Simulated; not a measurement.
Fm2+, configuration [Rn] 5f12.

Calculated with a radial shooting solver on a logarithmic mesh with Libxc functionals: scalar-relativistic Kohn-Sham, revPBE, spin-polarised, spherical densities, finite nucleus; open shells are filled with parallel spins first (spin-orbit coupling, left out, can overturn this in heavy ions); Fermi nuclear charge, rms radius 5.89 fm (estimated from 0.836 A^(1/3) + 0.57 fm).

Energy parts (eV):
total: -944036.39
kinetic: 1153430.08
electron-nucleus: -2428396.03
Hartree: 345916.80
exchange-correlation: -14987.24

Orbitals (lengths in bohr, moments of r in powers of bohr):
1s down: occ. 1; eigenvalue (eV) -142576.7; <r> 0.01200
1s up: occ. 1; eigenvalue (eV) -142576.7; <r> 0.01200
2s up: occ. 1; eigenvalue (eV) -27563.35; <r> 0.05032
2s down: occ. 1; eigenvalue (eV) -27563.34; <r> 0.05032
2p up: occ. 3; eigenvalue (eV) -22160.11; <r> 0.04811
2p down: occ. 3; eigenvalue (eV) -22160.10; <r> 0.04811
3s up: occ. 1; eigenvalue (eV) -7150.050; <r> 0.1301
3s down: occ. 1; eigenvalue (eV) -7149.768; <r> 0.1301
3p up: occ. 3; eigenvalue (eV) -5678.147; <r> 0.1364
3p down: occ. 3; eigenvalue (eV) -5677.846; <r> 0.1364
3d up: occ. 5; eigenvalue (eV) -4561.109; <r> 0.1247
3d down: occ. 5; eigenvalue (eV) -4560.870; <r> 0.1246
4s up: occ. 1; eigenvalue (eV) -1916.335; <r> 0.2794
4s down: occ. 1; eigenvalue (eV) -1916.159; <r> 0.2794
4p up: occ. 3; eigenvalue (eV) -1437.151; <r> 0.3047
4p down: occ. 3; eigenvalue (eV) -1437.008; <r> 0.3047
4d up: occ. 5; eigenvalue (eV) -1011.517; <r> 0.3149
4d down: occ. 5; eigenvalue (eV) -1011.356; <r> 0.3148
4f up: occ. 7; eigenvalue (eV) -581.1028; <r> 0.3047
4f down: occ. 7; eigenvalue (eV) -580.8374; <r> 0.3046
5s up: occ. 1; eigenvalue (eV) -450.6717; <r> 0.5671
5s down: occ. 1; eigenvalue (eV) -449.8425; <r> 0.5668
5p up: occ. 3; eigenvalue (eV) -297.2300; <r> 0.6436
5p down: occ. 3; eigenvalue (eV) -296.1731; <r> 0.6431
5d up: occ. 5; eigenvalue (eV) -151.7184; <r> 0.7436
5d down: occ. 5; eigenvalue (eV) -150.4980; <r> 0.7432
6s up: occ. 1; eigenvalue (eV) -75.0160; <r> 1.251
6s down: occ. 1; eigenvalue (eV) -73.9673; <r> 1.255
6p up: occ. 3; eigenvalue (eV) -39.9137; <r> 1.590
6p down: occ. 3; eigenvalue (eV) -39.1938; <r> 1.600
5f up: occ. 7; eigenvalue (eV) -20.1708; <r> 1.103
5f down: occ. 5; eigenvalue (eV) -19.0189; <r> 1.114

The highest occupied level is 5f down at -19.019 eV. The density falls to 0.001 e/bohr^3 at r = 3.50 bohr. For comparison, the ionisation energy in NIST's Atomic Spectra Database is 23.2 eV (semi-empirical). In exact Kohn-Sham theory the highest level is minus the ionisation energy, but local and semilocal functionals leave it too shallow, through self-interaction and a potential that decays too fast; potentials with the right tail come closer.

The run behind this took 0.32 s of wall time on one thread (processor not recorded).
